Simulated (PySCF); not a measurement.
## Basis-set dependence of population analyses: `C#C[SiH2][SiH2][SiH2][SiH3]`

C2H10Si4.
Cartesian coordinates in Å at the PBE0-D3(BJ)/def2-SVP level; atoms count from 1:
```
atom  x, y, z in Å
C1     2.634    0.613   -1.421
C2     2.217    0.541   -0.279
Si3    1.496    0.358    1.399
Si4   -0.042   -1.412    1.273
Si5   -1.248   -1.086   -0.710
Si6   -1.979    1.141   -0.766
H7     3.011    0.686   -2.425
H8     2.585    0.122    2.393
H9     0.777    1.619    1.756
H10   -0.962   -1.366    2.454
H11    0.674   -2.727    1.274
H12   -2.418   -2.019   -0.785
H13   -0.349   -1.353   -1.876
H14   -2.797    1.429    0.454
H15   -0.794    2.052   -0.773
H16   -2.811    1.412   -1.979
```

PBE0 throughout (PySCF), one geometry, spherical d and f functions. One conformer (not necessarily the lowest) at the PBE0-D3(BJ)/def2-SVP geometry, without solvent, vibrations or thermal averaging. The first 7 of 11 kinds of atom are listed.

Mulliken charges (e):

```json
{"basis": "STO-3G", "functions": "56", "C1": "-0.151", "C2": "-0.240", "Si3": "+0.450", "Si4": "+0.247", "Si5": "+0.245", "Si6": "+0.342", "H7": "+0.111"}
{"basis": "6-31G", "functions": "90", "C1": "-0.332", "C2": "-0.238", "Si3": "+0.481", "Si4": "+0.133", "Si5": "+0.114", "Si6": "+0.275", "H7": "+0.265"}
{"basis": "pcSseg-0", "functions": "90", "C1": "-0.363", "C2": "-0.396", "Si3": "+0.483", "Si4": "-0.081", "Si5": "-0.108", "Si6": "+0.085", "H7": "+0.287"}
{"basis": "6-31G*", "functions": "120", "C1": "-0.197", "C2": "-0.155", "Si3": "+0.231", "Si4": "+0.034", "Si5": "+0.033", "Si6": "+0.148", "H7": "+0.239"}
{"basis": "def2-SVP", "functions": "150", "C1": "-0.223", "C2": "-0.026", "Si3": "+0.251", "Si4": "+0.041", "Si5": "+0.012", "Si6": "+0.154", "H7": "+0.053"}
{"basis": "cc-pVDZ", "functions": "150", "C1": "-0.135", "C2": "-0.017", "Si3": "+0.165", "Si4": "+0.010", "Si5": "+0.008", "Si6": "+0.077", "H7": "+0.025"}
{"basis": "pcSseg-1", "functions": "180", "C1": "-0.190", "C2": "-0.183", "Si3": "+0.361", "Si4": "+0.017", "Si5": "-0.004", "Si6": "+0.192", "H7": "+0.089"}
{"basis": "aug-cc-pVDZ", "functions": "244", "C1": "+1.224", "C2": "-0.611", "Si3": "-0.710", "Si4": "-0.790", "Si5": "-0.746", "Si6": "-0.946", "H7": "-0.489"}
{"basis": "6-311+G(2d,p)", "functions": "254", "C1": "-0.377", "C2": "+0.103", "Si3": "+0.145", "Si4": "+0.037", "Si5": "+0.147", "Si6": "+0.071", "H7": "+0.165"}
{"basis": "def2-TZVP", "functions": "270", "C1": "-0.178", "C2": "-0.158", "Si3": "+0.136", "Si4": "+0.007", "Si5": "+0.003", "Si6": "+0.009", "H7": "+0.182"}
```

IAO charges (e):

| basis | functions | C1 | C2 | Si3 | Si4 | Si5 | Si6 | H7 |
| --- | --- | --- | --- | --- | --- | --- | --- | --- |
| STO-3G | 56 | -0.162 | -0.310 | +0.486 | +0.239 | +0.224 | +0.370 | +0.154 |
| 6-31G | 90 | -0.184 | -0.291 | +0.372 | +0.085 | +0.090 | +0.169 | +0.204 |
| pcSseg-0 | 90 | -0.167 | -0.295 | +0.360 | +0.035 | +0.042 | +0.130 | +0.196 |
| 6-31G* | 120 | -0.171 | -0.326 | +0.471 | +0.144 | +0.149 | +0.272 | +0.200 |
| def2-SVP | 150 | -0.172 | -0.320 | +0.471 | +0.147 | +0.148 | +0.280 | +0.197 |
| cc-pVDZ | 150 | -0.182 | -0.321 | +0.465 | +0.144 | +0.146 | +0.267 | +0.203 |
| pcSseg-1 | 180 | -0.183 | -0.328 | +0.480 | +0.148 | +0.150 | +0.280 | +0.204 |
| aug-cc-pVDZ | 244 | -0.193 | -0.319 | +0.467 | +0.147 | +0.149 | +0.268 | +0.207 |
| 6-311+G(2d,p) | 254 | -0.191 | -0.328 | +0.491 | +0.159 | +0.161 | +0.292 | +0.208 |
| def2-TZVP | 270 | -0.189 | -0.331 | +0.497 | +0.161 | +0.164 | +0.297 | +0.208 |

Hirshfeld charges (e):

| basis | functions | C1 | C2 | Si3 | Si4 | Si5 | Si6 | H7 |
| --- | --- | --- | --- | --- | --- | --- | --- | --- |
| STO-3G | 56 | -0.109 | -0.169 | +0.318 | +0.189 | +0.186 | +0.244 | +0.072 |
| 6-31G | 90 | -0.081 | -0.155 | +0.245 | +0.125 | +0.122 | +0.184 | +0.105 |
| pcSseg-0 | 90 | -0.081 | -0.165 | +0.261 | +0.138 | +0.137 | +0.197 | +0.102 |
| 6-31G* | 120 | -0.074 | -0.150 | +0.241 | +0.127 | +0.123 | +0.191 | +0.107 |
| def2-SVP | 150 | -0.077 | -0.153 | +0.260 | +0.149 | +0.146 | +0.211 | +0.102 |
| cc-pVDZ | 150 | -0.079 | -0.151 | +0.256 | +0.144 | +0.140 | +0.205 | +0.102 |
| pcSseg-1 | 180 | -0.076 | -0.154 | +0.259 | +0.147 | +0.143 | +0.208 | +0.103 |
| aug-cc-pVDZ | 244 | -0.080 | -0.159 | +0.258 | +0.142 | +0.138 | +0.204 | +0.101 |
| 6-311+G(2d,p) | 254 | -0.079 | -0.162 | +0.258 | +0.143 | +0.138 | +0.208 | +0.103 |
| def2-TZVP | 270 | -0.078 | -0.156 | +0.254 | +0.142 | +0.138 | +0.204 | +0.102 |

Question: Which scheme is steadiest as the basis changes?

Answer: Largest range over the bases for any column: Hirshfeld 0.08 e, IAO 0.24 e, Mulliken 1.60 e. Hirshfeld charges move least and Mulliken charges most, counted in e. Without the minimal STO-3G basis the ranges are Hirshfeld 0.03, IAO 0.17, Mulliken 1.60 e.

Question: How much do the charges still move between the two largest bases, 6-311+G(2d,p) and def2-TZVP?

Answer: At most, over all atoms: Mulliken 0.260 e, IAO 0.007 e, Hirshfeld 0.006 e.

Question: What do the same runs give for the total energy, the frontier levels and the dipole moment?

Answer: 
```csv
basis,energy (Eh),HOMO (eV),LUMO (eV),μ (D)
STO-3G,-1225.2193,-5.30,4.67,0.76
6-31G,-1239.3371,-7.65,0.06,0.40
pcSseg-0,-1237.9761,-8.04,-0.24,0.41
6-31G*,-1239.4547,-7.57,-0.13,0.56
def2-SVP,-1239.1082,-7.73,-0.43,0.53
cc-pVDZ,-1239.5282,-7.64,-0.32,0.49
pcSseg-1,-1239.4828,-7.79,-0.49,0.50
aug-cc-pVDZ,-1239.5362,-7.69,-0.54,0.44
"6-311+G(2d,p)",-1239.5897,-7.72,-0.62,0.47
def2-TZVP,-1239.5972,-7.71,-0.57,0.50
```

The dipole is fixed by the density alone, so its range of 0.36 D shows that the density itself changes with the basis, not only its division among atoms.

Timing: 10 timed runs behind this (inputs of 16 atoms) needed 8.9 to 82 s of wall time each (median 24 s), on one thread (processor not recorded). For example: PBE0/pcSseg-0 NMR shielding, 8.9 s; PBE0/6-31G NMR shielding, 18 s; PBE0/pcSseg-1 NMR shielding, 23 s; PBE0/6-31G* NMR shielding, 25 s; PBE0/aug-cc-pVDZ NMR shielding, 43 s; PBE0/def2-TZVP NMR shielding, 82 s. This isn't a like-for-like benchmark.
